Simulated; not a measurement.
`C=C(Br)CO` → `OC/C=C/Br`  (isomerisation)

Gas-phase electronic energies from the program, PBE0-D4/def2-TZVP geometries. CBS: MP2 limit from def2 TZ/QZ plus the TZ coupled-cluster correction, frozen cores. DFT in def2-TZVPP. For Br outer-core shells are correlated without core-valence functions, which leaves a few kJ/mol of doubt a bond. Scalar relativity is left out up to krypton. Each species was taken in one conformer, which may not be the lowest.

| level | ΔE (kcal/mol) |
| --- | --- |
| BHLYP | 0.7 |
| MP2/CBS(def2) | 2.5 |

(1) What does CCSD(T)/CBS give? (Best estimate.)

Largest T1 diagnostic among the species: 0.010.

Results:

(1) Computed: +2.0 kcal/mol. The listed levels differ from it by -1.3, 0.5 kcal/mol.

In def2-TZVPP, CCSD(T) changes the Hartree–Fock value by +1.6 kcal/mol (the triples alone add +0.3 kcal/mol) and MP2 changes it by +2.0 kcal/mol. Leaving LDA and LC-ωPBE aside and taking each functional with its dispersion term where it has one, the values, not all of them listed here, spread over 0.7 kcal/mol, from B2PLYP to ωB97M-V. LDA lies +1.3 kcal/mol from PBE without D4. The D4 term adds +1.0 kcal/mol with B3LYP and +0.5 kcal/mol with PBE0; it sums over pairs of atoms, weighted by their polarisabilities, and B3LYP, whose exchange is more repulsive, gets the larger term.

CCSD(T)/CBS has its own doubt, a few kJ/mol and more with outer-core shells, so smaller differences from it don't rank the levels.

B3LYP here is the variant with VWN-RPA as its local correlation; programs differ in this.

Wall times of runs on species here (10 atoms): LC-wPBE/def2-TZVPP single point (2 runs), 2.7 s each; B97M-V/def2-TZVPP single point (2 runs), 10 to 11 s each; PBE0-D4/def2-TZVP relaxation (2 runs), 36 to 56 s each; CCSD(T)/def2-TZVPP single point (2 runs), 3.9 to 6.1 min each. They ran on 4 threads of Arm Neoverse N1 or Arm Neoverse V2 (where recorded). Some hosts were shared, so the times are rough. The program was a development build.
